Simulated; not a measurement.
**Ligand exchange: BH(CH3)2 + AlH(SH)2 → B(CH3)2(SH) + AlH2(SH)**

Species: BH(CH3)2, singlet; AlH(SH)2, singlet; B(CH3)2(SH), singlet; AlH2(SH), singlet. The partners trade H for SH: B–H and Al–SH bonds give way to B–SH and Al–H.

Shapes, held fixed at every level: PBE0-D4/def2-TZVP. Flexible molecules stand in one conformer, not always the lowest. Programs: an electronic-structure code. The zero-point and thermal change to 298 K, harmonic and unscaled (PBE0-D4/def2-TZVP), is -2.2 kJ/mol.

Q: Estimate ΔH(298 K) of this reaction.

A: The highest level, CCSD(T)/CBS estimate, gives ΔH(298 K) = +20.2 kJ/mol; the levels span +2.1 to +29.5. The column of differences is taken from that level and isn't an error. No measured value is set beside it here. The CBS estimate extrapolates MP2 from def2-TZVPP and def2-QZVPP and adds CCSD(T) − MP2 in the triple-zeta set, cores frozen.

```json
{"level": "HF/def2-TZVPP", "kind": "Hartree–Fock", "ΔH(298 K) (kJ/mol)": "+29.5", "less CCSD(T)/CBS estimate": "+9.3"}
{"level": "SPW92/def2-TZVPP", "kind": "LDA", "ΔH(298 K) (kJ/mol)": "+7.8", "less CCSD(T)/CBS estimate": "-12.4"}
{"level": "PBE0-D4/def2-TZVPP", "kind": "global hybrid", "ΔH(298 K) (kJ/mol)": "+17.4", "less CCSD(T)/CBS estimate": "-2.8"}
{"level": "MP2/def2-SVP", "kind": "perturbation theory", "ΔH(298 K) (kJ/mol)": "+3.9", "less CCSD(T)/CBS estimate": "-16.3"}
{"level": "MP2/def2-TZVPP", "kind": "perturbation theory", "ΔH(298 K) (kJ/mol)": "+17.9", "less CCSD(T)/CBS estimate": "-2.3"}
{"level": "CCSD(T)/def2-SVP", "kind": "coupled cluster or CI", "ΔH(298 K) (kJ/mol)": "+2.1", "less CCSD(T)/CBS estimate": "-18.1"}
{"level": "CCSD(T)/CBS estimate", "kind": "coupled cluster or CI", "ΔH(298 K) (kJ/mol)": "+20.2", "less CCSD(T)/CBS estimate": "0.0"}
```

Time and hardware: 20 of the runs behind this (inputs of 5 to 11 atoms) needed 0.5 s to 2.7 min of wall time each (median 3.8 s), on 2 threads (processor not recorded). For example: CCSD(T)/def2-SVP single point (4 runs), 0.5 to 4.4 s each; PBE0-D4/def2-TZVPP single point (4 runs), 1.6 to 3.9 s each; CCSD(T)/def2-TZVPP single point (4 runs), 5.5 s to 2.2 min each; PBE0-D4/def2-TZVP vibrational analysis (4 runs), 32 s to 2.7 min each. Each time covers all that its run computed. The program was a development build.
